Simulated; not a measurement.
## Worked example: the barrier

An elementary step of C$_{2}$H$_{8}$AlFO, singlet (C₂H₆AlF ([CH3][Al]([CH3])[F]) + H₂O → CH₄AlFO ([CH3][Al]([OH])[F]) + CH₄; bonds formed: C2–H5; dative contacts that become bonds: Al1–O6; bonds broken: Al1–C2, H5–O6). “Start” is the structure reached by relaxing down from the saddle towards the reactants; PBE0-D4/def2-TZVP structures. The saddle:

Al1  (-0.617, -0.181, 0.093)
C2  (1.349, -0.273, 0.854)
C3  (-0.726, -0.214, -1.840)
F4  (-1.604, -1.167, 1.003)
H5  (0.421, 0.846, 1.137)
O6  (-0.581, 1.471, 0.947)
H7  (2.052, -0.048, 0.050)
H8  (1.824, 0.019, 1.797)
H9  (1.259, -1.365, 0.940)
H10  (-0.116, 0.571, -2.295)
H11  (-1.757, -0.071, -2.179)
H12  (-0.387, -1.172, -2.246)
H13  (-1.116, 1.585, 1.738)
(Å)

Program: an electronic-structure code. Basis: def2-TZVPP and def2-QZVPP. Cores are frozen in the correlated methods.

Energies in eV:

| quantity | saddle | start |
| --- | --- | --- |
| Hartree–Fock, triple zeta (X = 3) | -13518.90047 | -13520.16529 |
| Hartree–Fock, quadruple zeta (X = 4) | -13519.44762 | -13520.70486 |
| MP2 correlation, X = 3 | -26.50248 | -26.00801 |
| MP2 correlation, X = 4 | -28.53654 | -28.04359 |
| CCSD(T) correlation, X = 3 | -28.37457 | -27.95402 |

(1) Work out the barrier at the basis limit: extrapolate Hartree–Fock as E(X) = E∞ + A exp(−7.88 √X) and the MP2 correlation as E(X) = E∞ + B X^−2.97 (the exponents that Neese and Valeev fitted for def2-TZVPP and QZVPP), then add CCSD(T) − MP2 in triple zeta.

The T1 diagnostic stays at or below 0.012.

Results:

(1) Each step is linear, so take the differences first (saddle − start): Hartree–Fock 1.26482 (X = 3) and 1.25724 (X = 4); MP2 correlation -0.49447 and -0.49295; CCSD(T) correlation -0.42055.
Two points give E∞ = E(4) + w [E(4) − E(3)], with w = 1/(exp(7.88 (2 − √3)) − 1) = 0.1377 for Hartree–Fock and w = 1/((4/3)^2.97 − 1) = 0.7407 for the correlation.
Hartree–Fock: 1.25724 + 0.1377 × (-0.00758) = 1.2562 eV.
MP2 correlation: -0.49295 + 0.7407 × 0.00152 = -0.4918 eV.
CCSD(T) − MP2: -0.42055 − (-0.49447) = 0.0739 eV.
Sum: 1.2562 + (-0.4918) + 0.0739 = 0.8383 eV, or 19.33 kcal/mol. Plain CCSD(T) in triple zeta gives 0.8443 eV, so the larger basis shifts the result by -0.0060 eV.

The step is the kind of ligand exchange by which a precursor binds to a hydroxyl group, or is hydrolysed, in atomic layer deposition of oxides.

Labels in which every atom is bracketed show which atoms are joined, not bond orders.

For scale, one of the runs: CCSD(T)/def2-TZVPP, 278 basis functions, launched by `dft run in.yaml --threads 8 --pin off --events-out ev --progress --plain --max-ram 19148MiB`. Time: 2.7 min of wall clock on 8 CPU threads of an Arm Neoverse V1; the host was shared. Peak host memory: 8 GiB.
